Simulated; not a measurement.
```yaml
crystal:
  periodic: [false, false, false]
  atoms:
    - {symbol: Cl, position_ang: [-0.465211, -2.762788, 0.156778]}
    - {symbol: Sn, position_ang: [0.657812, -1.388899, 1.538269]}
    - {symbol: Cl, position_ang: [2.466560, -0.516153, 0.189191]}
    - {symbol: C, position_ang: [-0.149837, 0.991864, -0.427016]}
    - {symbol: h, position_ang: [-0.653693, 0.249561, 0.160981]}
    - {symbol: H, position_ang: [0.799278, 1.313146, -0.588462]}
    - {symbol: H, position_ang: [-0.846457, 1.916548, -1.260454]}
    - {symbol: H, position_ang: [-1.711973, 0.083679, 0.245034]}
basis:
  gaussian: {orbitals: def2-TZVP}
hamiltonian: {xc: {name: wPBEh}}
```

```sh
$ dft run in.yaml --threads 4 --pin off --events-out ev --progress --plain --max-ram 10444MiB
```

It prints (some lines left out):

```
Error: YAML parse error: error: line 8 column 16: `h` is not an element symbol (H … Og, case-exact)
 6 |     - {symbol: Cl, position_ang: [2.466560, -0.516153, 0.189191]}
 7 |     - {symbol: C, position_ang: [-0.149837, 0.991864, -0.427016]}
 8 |     - {symbol: h, position_ang: [-0.653693, 0.249561, 0.160981]}
 9 |     - {symbol: H, position_ang: [0.799278, 1.313146, -0.588462]}
10 |     - {symbol: H, position_ang: [-0.846457, 1.916548, -1.260454]}
```

In this input an element symbol is wrong. The input was rejected before any iteration.
